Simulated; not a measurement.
Program: an electronic-structure code. Geometries: PBE0-D4/def2-TZVP. ΔE: electronic, gas phase. CCSD(T)/CBS is the MP2 limit (def2-TZVPP, def2-QZVPP) plus CCSD(T) − MP2 in def2-TZVPP, frozen cores. DFT in def2-TZVPP. B3LYP here is the variant with VWN-RPA as its local correlation; programs differ in this. For Br outer-core shells are correlated without core-valence functions, which leaves a few kJ/mol of doubt a bond. Scalar relativity is left out up to krypton. Each species was taken in one conformer, which may not be the lowest.

Reaction (redistribution): `F[SiH2][SiH](F)Br` + `C=CO[SiH2]F` → `F[SiH2]O[SiH2]F` + `C=C[SiH](F)Br`

**Question.** Is it downhill or uphill in electronic energy at CCSD(T)/CBS, and by how much? (Best estimate.)

**Answer.** The program gave: Downhill: ΔE = -229.4 kJ/mol.

**Question.** What do these levels give: B3LYP-D4, B2PLYP, CCSD/def2-TZVPP, CCSD(T)/def2-TZVPP, HF/def2-QZVPP, HF/CBS(def2)? (An estimate is asked.)

**Answer.** The calculation gave: B3LYP-D4 -213.6, B2PLYP -224.4, CCSD/def2-TZVPP -230.7, CCSD(T)/def2-TZVPP -227.6, HF/def2-QZVPP -245.2, HF/CBS(def2) -245.5 kJ/mol.

Largest T1 diagnostic among the species: 0.012.

From PBE to PBE0 (25 % exact exchange), in def2-TZVPP and without D4, ΔE moves by −14.9 kJ/mol.

Wall times of runs on species here (8 to 10 atoms): PBE0-D4/def2-TZVPP single point (4 runs), 1.2 to 6.5 s each on 2 to 4 threads; PBE0-D4/def2-TZVP vibrational analysis (3 runs), 50 s to 2.6 min each on 2 to 4 threads, plus one NVIDIA H100 GPU for one of the runs. They ran on various AMD EPYC and Arm Neoverse processors (where recorded). Some hosts and some GPUs were shared, and the program was a development build.
